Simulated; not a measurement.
Trend from V to Db: ionisation energy by Delta-SCF between NIST ground configurations, and size. Calculated with a radial shooting solver on a logarithmic mesh with Libxc functionals: Dirac Kohn-Sham, PBEsol, spin-unpolarised, spherical densities, finite nucleus; open shells fill j = l - 1/2 first; Fermi nuclear charge, rms radius of each element as measured or else 0.836 A^(1/3) + 0.57 fm.

species,configuration,configuration of the ion,IE (eV),NIST (eV),kind,-e(HOMO) (eV),outermost,<r> outermost (bohr),r at 0.001 e/bohr^3 (bohr)
V,[Ar] 3d3 4s2,[Ar] 3d4,7.143,6.746,exp.,4.712 (4s1/2),4s1/2,3.34,4.73
Nb,[Kr] 4d4 5s1,[Kr] 4d4,6.623,6.759,exp.,3.076 (4d3/2),5s1/2,3.71,4.82
Ta,[Xe] 4f14 5d3 6s2,[Xe] 4f14 5d3 6s1,8.405,7.550,exp.,3.772 (5d3/2),6s1/2,3.31,4.88
Db,[Rn] 5f14 6d3 7s2,[Rn] 5f14 6d2 7s2,7.108,6.8,theory,3.250 (6d3/2),7s1/2,3.16,4.87

Reference values: NIST Atomic Spectra Database (exp. = measured, semi-emp. = semi-empirical, theory = theoretical value adopted there). Spin polarisation and multiplet splitting are left out, so open shells lie too high by an amount that depends on their filling.

Beside tabulated values, note that spin-unpolarised runs miss the spin-polarisation part of the exchange energy of open shells.

Time and hardware: 8 timed runs behind this took 0.07 to 0.19 s of wall time each (median 0.12 s), on one thread (processor not recorded).
